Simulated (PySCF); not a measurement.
C2H9NOSi. Atoms are numbered in the order given.

```xyz
14

C      1.9621    -0.0461     0.7046
O      1.2263    -0.0784    -0.4807
Si    -0.4480    -0.0645    -0.5282
C     -1.1049     1.5534     0.1416
N     -1.1833    -1.3308     0.3813
H      1.5726    -0.7579     1.4577
H      1.9690     0.9604     1.1652
H      3.0074    -0.3212     0.4917
H     -0.7337    -0.2541    -1.9746
H     -2.1946     1.6258     0.0043
H     -0.6341     2.4038    -0.3747
H     -0.8917     1.6577     1.2179
H     -1.0368    -2.3079     0.1585
H     -1.4567    -1.2048     1.3478
```
Charge 0, spin multiplicity 1.

The structure is a stationary point at PBE0-D3(BJ)/def2-SVP. The structure was generated by enumeration; whether it is a known compound was not checked. The values are those of a single conformer.

Computed with CAM-B3LYP/def2-TZVP run with PySCF.

ESP charges are fitted to the potential on shells at 1.4 to 2.0 van der Waals radii. Atomic charges (e):

```json
[
 {"atom": "C1", "ESP fit": "-0.08", "meta-Löwdin": "-0.10", "IAO": "-0.18", "Mulliken": "-0.18"},
 {"atom": "O2", "ESP fit": "-0.50", "meta-Löwdin": "-0.63", "IAO": "-0.66", "Mulliken": "-0.37"},
 {"atom": "Si3", "ESP fit": "1.13", "meta-Löwdin": "1.10", "IAO": "1.27", "Mulliken": "0.56"},
 {"atom": "C4", "ESP fit": "-0.83", "meta-Löwdin": "-0.62", "IAO": "-0.76", "Mulliken": "-0.50"},
 {"atom": "N5", "ESP fit": "-1.19", "meta-Löwdin": "-0.75", "IAO": "?", "Mulliken": "-0.62"},
 {"atom": "H6", "ESP fit": "0.05", "meta-Löwdin": "0.09", "IAO": "?", "Mulliken": "0.10"},
 {"atom": "H7", "ESP fit": "0.07", "meta-Löwdin": "0.09", "IAO": "?", "Mulliken": "0.11"},
 {"atom": "H8", "ESP fit": "0.10", "meta-Löwdin": "0.12", "IAO": "?", "Mulliken": "0.12"},
 {"atom": "H9", "ESP fit": "-0.19", "meta-Löwdin": "-0.14", "IAO": "?", "Mulliken": "-0.07"},
 {"atom": "H10", "ESP fit": "0.19", "meta-Löwdin": "0.13", "IAO": "0.16", "Mulliken": "0.14"},
 {"atom": "H11", "ESP fit": "0.19", "meta-Löwdin": "0.13", "IAO": "0.16", "Mulliken": "0.14"},
 {"atom": "H12", "ESP fit": "0.21", "meta-Löwdin": "0.12", "IAO": "0.15", "Mulliken": "0.12"},
 {"atom": "H13", "ESP fit": "0.42", "meta-Löwdin": "0.24", "IAO": "?", "Mulliken": "0.23"},
 {"atom": "H14", "ESP fit": "0.43", "meta-Löwdin": "0.23", "IAO": "?", "Mulliken": "0.23"}
]
```

**Question.** Fill in the missing entries. (The exact figures need the calculation; the answer reports its results.)

**Answer.** 
- N5, IAO: -0.88
- H6, IAO: 0.11
- H7, IAO: 0.12
- H8, IAO: 0.14
- H9, IAO: -0.17
- H13, IAO: 0.27
- H14, IAO: 0.27

**Question.** Give the Mayer and Wiberg (Löwdin basis) orders of the bonds. (Estimate from the structure and the level; the computed values follow.)

**Answer.** 
```csv
bond,Mayer,Wiberg
C1–O2,0.97,1.57
O2–Si3,1.11,1.48
Si3–C4,0.98,1.18
Si3–N5,1.15,1.51
C1–H6,0.97,0.93
C1–H7,0.97,0.94
C1–H8,0.98,0.94
Si3–H9,0.97,0.90
C4–H10,0.95,0.90
C4–H11,0.95,0.90
C4–H12,0.95,0.90
N5–H13,0.93,0.96
N5–H14,0.92,0.96
```
